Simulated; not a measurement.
Reactions of `BCCB`.

Gas-phase electronic energies from the program, PBE0-D4/def2-TZVP geometries. CBS: MP2 limit from def2 TZ/QZ plus the TZ coupled-cluster correction, frozen cores. This one scheme is used for every species. Functionals use def2-TZVPP. For Se outer-core shells are correlated without core-valence functions, which leaves a few kJ/mol of doubt a bond. Scalar relativity is left out up to krypton. Each species was taken in one conformer, which may not be the lowest. Close contacts that the SMILES don't draw, and that count in the energies: S···B 2.14 Å in `BCSBO`.

```json
{"reaction": "`BCCB` + NH₃ → `BCCN` + BH₃", "r2SCAN-D4 (kJ/mol)": "108", "PBE0-D4 (kJ/mol)": "107", "PBE-D4 (kJ/mol)": "116", "B2PLYP (kJ/mol)": "86"}
{"reaction": "`BCCB` + `N=C[SeH]` → `BC/N=C/[SeH]` + `BC`", "r2SCAN-D4 (kJ/mol)": "26", "PBE0-D4 (kJ/mol)": "28", "PBE-D4 (kJ/mol)": "32", "B2PLYP (kJ/mol)": "9"}
{"reaction": "`BCCB` + `C[SiH3]` → `BCC[SiH2]C` + BH₃", "r2SCAN-D4 (kJ/mol)": "44", "PBE0-D4 (kJ/mol)": "44", "PBE-D4 (kJ/mol)": "53", "B2PLYP (kJ/mol)": "27"}
{"reaction": "`BCCB` + `OC(F)F` → `BCOC(F)F` + `BC`", "r2SCAN-D4 (kJ/mol)": "64", "PBE0-D4 (kJ/mol)": "70", "PBE-D4 (kJ/mol)": "74", "B2PLYP (kJ/mol)": "49"}
{"reaction": "`BCCB` + `OBS` → `BCSBO` + `BC`", "r2SCAN-D4 (kJ/mol)": "-14", "PBE0-D4 (kJ/mol)": "-11", "PBE-D4 (kJ/mol)": "-12", "B2PLYP (kJ/mol)": "-18"}
```

**Question.** Give the CCSD(T)/CBS values in the same order. (Estimate.)

**Answer.** The calculation gave: 95, 21, 29, 61, -14 kJ/mol.

Largest T1 diagnostic: 0.014, for `BCSBO`.

Wall times of runs on species here (4 to 16 atoms): PBE0-D4/def2-TZVPP single point (13 runs), 0.45 to 3.7 s each; r2SCAN-D4/def2-TZVPP single point (13 runs), 0.9 to 6 s each; PBE0-D4/def2-TZVP relaxation (13 runs), 2 to 48 s each; PBE0-D4/def2-TZVP vibrational analysis (10 runs), 3.5 s to 3.3 min each. They ran on 2 to 4 threads of various AMD EPYC and Arm Neoverse processors (where recorded). Some hosts were shared, and the program was a development build.
